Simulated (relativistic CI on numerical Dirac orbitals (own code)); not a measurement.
Method of calculation: Dirac-Coulomb-Breit CI, KLI orbitals optimised for each configuration, a model potential for QED, unscaled Slater integrals (own radial code, finite nucleus).

Configurations in the expansion (outside the closed core [Kr] 4d10 4f14): 5s2.5p6.5d10, 5s2.5p6.5d9.5f, 5s2.5p6.5d9.6s, 5s2.5p6.5d9.5g, 5s2.5p5.5d10.5f, 5s2.5p6.5d9.6p, 5s2.5p5.5d10.5g, 5s.5p6.5d10.5f, 5s2.5p6.5d9.6d, 5s2.5p5.5d10.6s, 5s.5p6.5d10.5g, 5s2.5p6.5d9.6f, 5s2.5p6.5d9.7s, 5s2.5p5.5d10.6p, 5s2.5p6.5d9.7p, 5s2.5p6.5d9.6g, 5p6.5d10.5f2, 5p6.5d9.5f3, 5p6.5d9.5f2.6s, 5p6.5d9.5f2.5g, 5p5.5d10.5f3, 5p6.5d9.5f2.6p, 5p5.5d10.5f2.5g. Double excitations out of closed p, d and f shells are left out; levels of such configurations are missing from the list, as are those of other unlisted configurations, and high levels can miss mixing partners. These lack a partner that the ground configuration has and come out too high: 5s2.5p6.5d9.6d, 5s2.5p5.5d10.6s, 5s2.5p6.5d9.6f, 5s2.5p6.5d9.7s, 5s2.5p5.5d10.6p.

At this charge energies of transitions that change n are usually good to better than 1 %, and those within a shell (Δn = 0) to a few per cent.

Outline of the computed level scheme of Lv XXXIX. Lowest level of each configuration: 5s2.5p6.5d10 1S_0 at 0.000 eV; 5s2.5p6.5d9.5f 3P°_0 at 214.526 eV; 5s2.5p6.5d9.6s 3D_3 at 267.005 eV; 5s2.5p6.5d9.6p 3P°_2 at 325.668 eV; 5s2.5p5.5d10.5f 3D_1 at 446.181 eV; 5s2.5p6.5d9.5g 3I_6 at 469.048 eV.

Some strong electric-dipole decays among the lowest 45 levels: 5s2.5p6.5d9.5f 1P°_1 → 5s2.5p6.5d10 1S_0 (1.3e+13 s⁻¹); 5s2.5p6.5d9.6p 1P°_1 → 5s2.5p6.5d10 1S_0 (4.1e+12 s⁻¹); 5s2.5p6.5d9.6p 3D°_1 → 5s2.5p6.5d10 1S_0 (4.0e+12 s⁻¹); 5s2.5p6.5d9.5g 3I_6 → 5s2.5p6.5d9.5f 3H°_5 (1.7e+12 s⁻¹); 5s2.5p6.5d9.5g 3I_7 → 5s2.5p6.5d9.5f 3H°_6 (1.6e+12 s⁻¹); 5s2.5p6.5d9.5g 3H_6 → 5s2.5p6.5d9.5f 3G°_5 (1.4e+12 s⁻¹); 5s2.5p6.5d9.5g 1H_5 → 5s2.5p6.5d9.5f 3G°_4 (1.3e+12 s⁻¹); 5s2.5p5.5d10.5f 3G_4 → 5s2.5p6.5d9.5f 3H°_5 (1.2e+12 s⁻¹).

LS names give the leading component of a level, which can be under half, so a name can repeat, a term be missing and a line seem to break the LS rules.

The calculation behind this needed 4.1 s of wall time on one thread of Arm Neoverse V2. The host was shared with other jobs.
